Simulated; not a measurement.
Results of a calculation; reference values are marked as such.
Sg3+, configuration [Hg] 5f14 6p(1/2: 2, 3/2: 4) 6d3. Level of theory: Dirac Kohn-Sham, PBEsol, spin-unpolarised, spherical densities, point nucleus; open shells fill j = l - 1/2 first (a radial shooting solver on a logarithmic mesh with Libxc functionals).

Normalised radial functions P(r) = r R(r) (large component), r in bohr:

r,6p3/2,6d3/2,6d5/2
0.001179,0.0030,0.0001,0.0000
0.001597,0.0052,0.0002,0.0000
0.002165,0.0088,0.0003,0.0001
0.00291,0.0145,0.0006,0.0002
0.003944,0.0240,0.0011,0.0005
0.005345,0.0389,0.0021,0.0010
0.007245,0.0611,0.0042,0.0024
0.009818,0.0923,0.0084,0.0052
0.01331,0.1314,0.0164,0.0112
0.01803,0.1716,0.0311,0.0229
0.02444,0.1956,0.0564,0.0442
0.03312,0.1740,0.0950,0.0789
0.04489,0.0769,0.1432,0.1254
0.06036,-0.0863,0.1809,0.1673
0.0818,-0.2414,0.1700,0.1699
0.1109,-0.2263,0.0652,0.0853
0.1502,0.0392,-0.1189,-0.0864
0.2036,0.3363,-0.2497,-0.2315
0.276,0.2488,-0.1497,-0.1709
0.374,-0.2502,0.1651,0.1168
0.5069,-0.5262,0.3777,0.3547
0.6869,-0.0827,0.1894,0.2297
0.931,0.6646,-0.2922,-0.2104
1.262,0.9983,-0.7024,-0.6346
1.696,0.7897,-0.8101,-0.7916
2.299,0.3825,-0.6360,-0.6635
3.116,0.1095,-0.3446,-0.3847
4.223,0.0164,-0.1203,-0.1452
5.723,0.0010,-0.0232,-0.0308

6p3/2: eigenvalue -61.905 eV, 4 radial nodes at r = 0.0521, 0.145, 0.325, 0.710 bohr, <r> = 1.43 bohr, 90 % of the charge inside 2.05 bohr. 6d3/2: eigenvalue -29.802 eV, 3 radial nodes at r = 0.124, 0.323, 0.782 bohr, <r> = 1.93 bohr, 90 % of the charge inside 2.87 bohr. 6d5/2 (empty): eigenvalue -27.929 eV, 3 radial nodes at r = 0.130, 0.336, 0.816 bohr, <r> = 2.03 bohr, 90 % of the charge inside 3.02 bohr.

Run time: the run behind this took 0.22 s of wall time on one thread (processor not recorded).
